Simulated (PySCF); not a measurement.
Structure problem from calculated spectra and properties.

Formula: C3H10Ge3.

| Item | Value |
| --- | --- |
| Dipole | 1.14 D [wB97X-D/def2-SVPD] |
| Valence photoelectron | vertical ionisation energy: 9.07 eV [ΔSCF wB97X-D/def2-SVPD] |
| UV, strongest line | among the 10 lowest singlet transitions: S10 at 7.40 eV (168 nm, f = 0.236) [TDDFT wB97X-D/def2-SVPD] |
| 13C NMR | chemical shifts (computed TMS as zero) by class: 115.1 (1 C), 78.8 (1 C), 5.9 (1 C) ppm [GIAO PBE0/pcSseg-1] |
| Rotational structure | rotational constants A, B, C: 0.988, 0.630, 0.413 GHz [PBE0-D3(BJ)/def2-SVP] |
| Triplet | lowest triplet excitation (Tamm–Dancoff): 5.03 eV [TDA wB97X-D/def2-SVPD] |
| NMR, other nuclei | isotropic shieldings of nuclei other than C and H, by class: 1592 (1 Ge), 1653 (1 Ge), 1659 (1 Ge) ppm [GIAO PBE0/pcSseg-1] |
| 1H NMR | chemical shifts (computed TMS as zero) by class: 4.42 (2 H), 3.73 (3 H), 3.58 (2 H), 1.93 (3 H) ppm [GIAO PBE0/pcSseg-1] |
| Polarisability | 136.9 au [wB97X-D/def2-SVPD] |
| UV, first state | lowest singlet excitation: 5.96 eV (208 nm, f = 0.002) [TDDFT wB97X-D/def2-SVPD] |

The electronic properties come from PySCF, for the isolated species, density fitting. Levels stand in brackets. One conformer (not necessarily the lowest) at the PBE0-D3(BJ)/def2-SVP geometry, without solvent, vibrations or thermal averaging. Relativistic effects, spin–orbit coupling among them, are left out although an element past zinc is present. NMR values are class means; diastereotopic atoms form classes of their own.

Question: Propose a structure and show how it fits.

Answer: Numbering: `[CH3:1][C:2]#[C:3][GeH2:4][GeH2:5][GeH3:6]`. 3 carbons fall into 3 classes; from least to most shielded: alkyne carbon [C2] (115.1 ppm), alkyne carbon [C3] (78.8 ppm), propargylic carbon [C1] (5.9 ppm). Hydrogen classes from least to most shielded: 2 H on a germanium bonded to C, Ge and 2 H, Ge4 (4.42 ppm), 3 H on a germanium bonded to Ge and 3 H, Ge6 (3.73 ppm), 2 H on a germanium bonded to 2 Ge and 2 H, Ge5 (3.58 ppm), 3 H on a propargylic carbon, C1 (1.93 ppm). The other shieldings belong to: 1592 ppm, germanium bonded to C, Ge and 2 H [Ge4]; 1653 ppm, germanium bonded to Ge and 3 H [Ge6]; 1659 ppm, germanium bonded to 2 Ge and 2 H [Ge5]. The first electron is taken from the HOMO, whose largest Löwdin shares are 0.20 on each of 2 atoms of one kind (alkyne carbon), 0.18 on the germanium bonded to 2 Ge and 2 H and 0.16 on the germanium bonded to C, Ge and 2 H. The optimised geometry has point group C1 and is an asymmetric top. Structure: `CC#[C][GeH2][GeH2][GeH3]`. The assignments are read from this structure; whether some other isomer fits the data as well wasn't checked. NMR values of atoms bound to Ge lack the spin–orbit term that these neighbours bring.

Shape of the structure used: `[CH3:1][C:2]#[C:3][GeH2:4][GeH2:5][GeH3:6]`: C3–Ge4–Ge5–Ge6 -43°.

Wall-clock times with 16 atoms in the input: PBE0/pcSseg-1 NMR shielding, 51 s; PBE0-D3(BJ)/def2-SVP geometry optimisation, 5.5 min; TDDFT wB97X-D/def2-SVPD, 7.7 min. They ran on one thread of Arm Neoverse V2. The times give a sense of scale, and aren't a controlled comparison. The hosts were shared with other jobs.
